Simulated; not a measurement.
Compare A (`FC(C=S)N[SiH3]`) with its isomer B (`FC1NC[SiH2]S1`).

Calculated with an electronic-structure code (gas phase, PBE0-D4/def2-TZVP geometries, no zero-point term in ΔE). CBS: MP2 limit from def2 TZ/QZ plus the TZ coupled-cluster correction, frozen cores. DFT in def2-TZVPP. B3LYP here is the variant with VWN-RPA as its local correlation; programs differ in this. One conformer a species, not always the lowest.

A:

```xyz
12

F    -1.578    0.029    1.155
C    -0.431   -0.517    0.609
C    -0.648   -1.958    0.235
S    -2.057   -2.700    0.078
N     0.024    0.193   -0.522
Si    0.938    1.667   -0.427
H     0.335   -0.470    1.395
H     0.293   -2.472    0.026
H    -0.538    0.021   -1.344
H     1.602    1.859   -1.740
H     0.128    2.876   -0.122
H     1.932    1.470    0.658
```

B:

```xyz
12

F    -0.4905   -2.1352    0.5903
C    -0.0193   -1.4032   -0.5089
N    -0.8061   -0.2698   -0.7682
C    -0.7019    0.7902    0.2241
Si    1.1591    1.0065    0.4723
S     1.7167   -0.9465   -0.1939
H    -0.0432   -2.0942   -1.3531
H    -1.7602   -0.5312   -0.9836
H    -1.1590    1.7023   -0.1654
H    -1.1813    0.5466    1.1811
H     1.7564    2.0661   -0.3799
H     1.5292    1.2684    1.8852
```

(1) Which isomer does CCSD(T)/CBS put lower? Give the gap. (Best estimate.)

(2) Give E(B) − E(A) in kJ/mol with PBE0-D4, ωB97M-V, r2SCAN-D4, B2PLYP, CCSD(T)/def2-TZVPP, B3LYP-D4, CCSD/def2-TZVPP. (Best estimate.)

Largest T1 diagnostic: 0.014.

## Answers

(1) Computed: B, by 93.3 kJ/mol.

(2) Computed: PBE0-D4 -117.8, ωB97M-V -101.7, r2SCAN-D4 -105.2, B2PLYP -83.4, CCSD(T)/def2-TZVPP -86.3, B3LYP-D4 -87.6, CCSD/def2-TZVPP -86.4. None reverses the order clearly.

From PBE to PBE0 (25 % exact exchange), in def2-TZVPP and without D4, E(B) − E(A) moves by −9.1 kJ/mol. In def2-TZVPP, CCSD(T) changes the Hartree–Fock value by −14.2 kJ/mol (the triples alone add +0.1 kJ/mol) and MP2 changes it by −22.7 kJ/mol.

Wall-clock times of runs on species here (12 atoms): PBE0-D4/def2-TZVPP single point (2 runs), 3.3 to 4 s each; r2SCAN-D4/def2-TZVPP single point (2 runs), 4.1 to 4.4 s each; B3LYP-D4/def2-TZVPP single point (2 runs), 5.5 s each; wB97M-V/def2-TZVPP single point (2 runs), 6 to 9.5 s each; CCSD(T)/def2-TZVPP single point (2 runs), 6.5 to 9.5 s each; PBE0-D4/def2-TZVP relaxation (2 runs), 29 to 56 s each. They ran on one NVIDIA H100 GPU, with 2 threads of AMD EPYC 7R13. The hosts and some GPUs were shared with other jobs. The program was a development build.
